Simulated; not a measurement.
The geometry has D5h symmetry (within 0.05 Å) and had no frequency check at the DFT level, so a distortion to lower symmetry isn't ruled out.

# Mg2Cp2 (charge 0, multiplicity 1)

Level of theory: PBE0-D3(BJ)/def2-SVPD // PBE-D3(BJ)/def2-SVP.

The HOMO is -5.86 eV. The dipole moment is 0.01 D and the LUMO comes out as -0.72 eV. The HOMO–LUMO gap comes out as 5.14 eV and the total energy is -786.2278 Ha. The cost is about 70 core-seconds (a rough figure).

```xyz
22

Mg     0.0042    -0.0068     1.3781
Mg    -0.0024    -0.0052    -1.3781
C      1.2230    -0.0015     3.4284
H      2.3210    -0.0022     3.4441
C      0.3831     1.1563     3.4260
H      0.7232     2.2004     3.4392
C     -0.9776     0.7153     3.4287
H     -1.8654     1.3614     3.4444
C     -0.9787    -0.7151     3.4328
H     -1.8674    -1.3597     3.4524
C      0.3814    -1.1581     3.4325
H      0.7199    -2.2025     3.4521
C      1.2104     0.0004    -3.4321
H      2.3083    -0.0007    -3.4510
C      0.3709     1.1585    -3.4267
H      0.7112     2.2025    -3.4406
C     -0.9900     0.7180    -3.4254
H     -1.8776     1.3644    -3.4383
C     -0.9916    -0.7124    -3.4300
H     -1.8806    -1.3567    -3.4473
C      0.3684    -1.1559    -3.4342
H      0.7065    -2.2004    -3.4551
```
Charge 0, spin multiplicity 1.
